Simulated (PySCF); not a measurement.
Isomers of C4H10O4S, one GFN2-xTB conformer each. Single-point energies are computed at PBE0/pcSseg-1 (PySCF, gas phase, no added dispersion term), electronic only.

```tsv
SMILES	GFN2-xTB relative energy (kJ/mol)
COCOCS(C)(=O)=O	98.6
COCS(=O)(=O)COC	113.9
CC(C)OCS(=O)(=O)O	0.0
```

Conformers: `[CH3:1][O:2][CH2:3][O:4][CH2:5][S:6]([CH3:7])(=[O:8])=[O:9]` with C1–O2–C3–O4 -68°, O2–C3–O4–C5 -54°, C3–O4–C5–S6 135°, O4–C5–S6–C7 54°; `[CH3:1][O:2][CH2:3][S:4](=[O:5])(=[O:6])[CH2:7][O:8][CH3:9]` with C1–O2–C3–S4 -79°, O2–C3–S4–O5 -178°, C3–S4–C7–O8 -62°, S4–C7–O8–C9 -80°; `[CH3:1][CH:2]([CH3:3])[O:4][CH2:5][S:6](=[O:7])(=[O:8])[OH:9]` with C1–C2–O4–C5 176°, C2–O4–C5–S6 -60°, O4–C5–S6–O7 82°, C5–S6–O9–H -99°.

Problem. What does PBE0/pcSseg-1 give for the same structures?

Solution. 
| SMILES | PBE0/pcSseg-1 E (Eh) | PBE0/pcSseg-1 (kJ/mol) | GFN2-xTB (kJ/mol) | point group |
| --- | --- | --- | --- | --- |
| CC(C)OCS(=O)(=O)O | -856.74647 | 0.0 | 0.0 | C1 |
| COCOCS(C)(=O)=O | -856.73055 | 41.8 | 98.6 | C1 |
| COCS(=O)(=O)COC | -856.71619 | 79.5 | 113.9 | C2 |

Both levels put the same isomer lowest; measured from each level's own lowest isomer, the values differ by up to 56.8 kJ/mol (COCOCS(C)(=O)=O: 98.6 against 41.8). As drawn, the lowest has an O–H bond, which the highest lacks.

Problem. Which frontier levels, dipoles and rotational constants go with these structures?

Solution. 
```json
{"SMILES": "CC(C)OCS(=O)(=O)O", "HOMO (eV, PBE0/pcSseg-1)": "-7.99", "LUMO (eV)": "0.55", "dipole (D)": "3.02", "A, B, C (MHz)": "2687, 915.6, 867.6"}
{"SMILES": "COCOCS(C)(=O)=O", "HOMO (eV, PBE0/pcSseg-1)": "-7.96", "LUMO (eV)": "1.06", "dipole (D)": "4.20", "A, B, C (MHz)": "2565, 879.5, 805.3"}
{"SMILES": "COCS(=O)(=O)COC", "HOMO (eV, PBE0/pcSseg-1)": "-7.19", "LUMO (eV)": "0.91", "dipole (D)": "2.17", "A, B, C (MHz)": "2307, 990.1, 850.7"}
```

Run times: 3 timed runs behind this (PBE0/pcSseg-1 NMR shielding; inputs of 19 atoms) took 29 to 94 s of wall time each, on one thread of AMD EPYC (where recorded). Some hosts were shared with other jobs.
